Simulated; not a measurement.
`[SiH3][GeH2][CH2]S` + `BC[SiH2]CC` → `B[CH2][GeH2][SiH3]` + `CC[SiH2]CS`  (redistribution)

Calculated with an electronic-structure code (gas phase, PBE0-D4/def2-TZVP geometries, no zero-point term in ΔE). CCSD(T)/CBS is the MP2 limit (def2-TZVPP, def2-QZVPP) plus CCSD(T) − MP2 in def2-TZVPP, frozen cores. Functionals use def2-TZVPP. B3LYP here is the variant with VWN-RPA as its local correlation; programs differ in this. For Ge outer-core shells are correlated without core-valence functions, which leaves a few kJ/mol of doubt a bond. Scalar relativity is left out up to krypton. One conformer a species, not always the lowest.

```json
{"level": "PBE-D4", "ΔE (kJ/mol)": "-3.0", "difference from CCSD(T)/CBS": "-2.0"}
{"level": "r2SCAN-D4", "ΔE (kJ/mol)": "-1.6", "difference from CCSD(T)/CBS": "-0.6"}
{"level": "PBE0-D4", "ΔE (kJ/mol)": "-1.8", "difference from CCSD(T)/CBS": "-0.8"}
{"level": "B3LYP-D4", "ΔE (kJ/mol)": "0.9", "difference from CCSD(T)/CBS": "1.9"}
{"level": "ωB97X-V", "ΔE (kJ/mol)": "1.9", "difference from CCSD(T)/CBS": "2.9"}
{"level": "ωB97M-V", "ΔE (kJ/mol)": "-0.7", "difference from CCSD(T)/CBS": "0.3"}
{"level": "B2PLYP", "ΔE (kJ/mol)": "1.2", "difference from CCSD(T)/CBS": "2.2"}
{"level": "PBE", "ΔE (kJ/mol)": "-2.0", "difference from CCSD(T)/CBS": "-1.0"}
{"level": "r2SCAN", "ΔE (kJ/mol)": "-1.4", "difference from CCSD(T)/CBS": "-0.4"}
{"level": "PBE0", "ΔE (kJ/mol)": "-1.0", "difference from CCSD(T)/CBS": "0.0"}
{"level": "B3LYP", "ΔE (kJ/mol)": "2.6", "difference from CCSD(T)/CBS": "3.6"}
{"level": "HF/def2-TZVPP", "ΔE (kJ/mol)": "9.6", "difference from CCSD(T)/CBS": "10.6"}
{"level": "MP2/def2-TZVPP", "ΔE (kJ/mol)": "-1.7", "difference from CCSD(T)/CBS": "-0.7"}
{"level": "SCS-MP2/def2-TZVPP", "ΔE (kJ/mol)": "0.5", "difference from CCSD(T)/CBS": "1.5"}
{"level": "CCSD/def2-TZVPP", "ΔE (kJ/mol)": "0.5", "difference from CCSD(T)/CBS": "1.5"}
{"level": "CCSD(T)/def2-TZVPP", "ΔE (kJ/mol)": "-1.4", "difference from CCSD(T)/CBS": "-0.4"}
{"level": "HF/def2-QZVPP", "ΔE (kJ/mol)": "9.6", "difference from CCSD(T)/CBS": "10.6"}
{"level": "MP2/def2-QZVPP", "ΔE (kJ/mol)": "-1.5", "difference from CCSD(T)/CBS": "-0.5"}
{"level": "SCS-MP2/def2-QZVPP", "ΔE (kJ/mol)": "0.8", "difference from CCSD(T)/CBS": "1.8"}
{"level": "HF/CBS(def2)", "ΔE (kJ/mol)": "9.6", "difference from CCSD(T)/CBS": "10.6"}
{"level": "MP2/CBS(def2)", "ΔE (kJ/mol)": "-1.3", "difference from CCSD(T)/CBS": "-0.3"}
{"level": "CCSD/CBS(def2)", "ΔE (kJ/mol)": "0.9", "difference from CCSD(T)/CBS": "1.9"}
{"level": "CCSD(T)/CBS", "ΔE (kJ/mol)": "-1.0", "difference from CCSD(T)/CBS": "0"}
```

Largest T1 diagnostic among the species: 0.012.

In def2-TZVPP, CCSD(T) changes the Hartree–Fock value by −11.0 kJ/mol (the triples alone add −1.9 kJ/mol) and MP2 changes it by −11.3 kJ/mol.

CCSD(T)/CBS has its own doubt, a few kJ/mol and more with outer-core shells, so smaller differences from it don't rank the levels.

Wall times of runs on species here (12 to 16 atoms): PBE-D4/def2-TZVPP single point (4 runs), 2.3 to 4.3 s each on 2 to 4 threads, plus one NVIDIA H100 GPU for one of the runs; r2SCAN-D4/def2-TZVPP single point (4 runs), 2.9 to 7.5 s each on 2 to 4 threads, plus one NVIDIA H100 GPU for one of the runs; wB97X-V/def2-TZVPP single point (4 runs), 3.1 to 13 s each on 2 to 4 threads, plus one NVIDIA H100 GPU for one of the runs; wB97M-V/def2-TZVPP single point (4 runs), 3.6 to 19 s each on 2 to 4 threads, plus one NVIDIA H100 GPU for one of the runs; PBE0-D4/def2-TZVP relaxation (4 runs), 13 to 67 s each on 2 to 4 threads, plus one NVIDIA H100 GPU for one of the runs; CCSD(T)/def2-TZVPP single point (4 runs), 4.9 s to 21 min each on 2 to 4 threads, plus one NVIDIA H100 GPU for one of the runs. They ran on various AMD EPYC and Arm Neoverse processors. The hosts and some GPUs were shared, so the times are rough. The program was a development build.
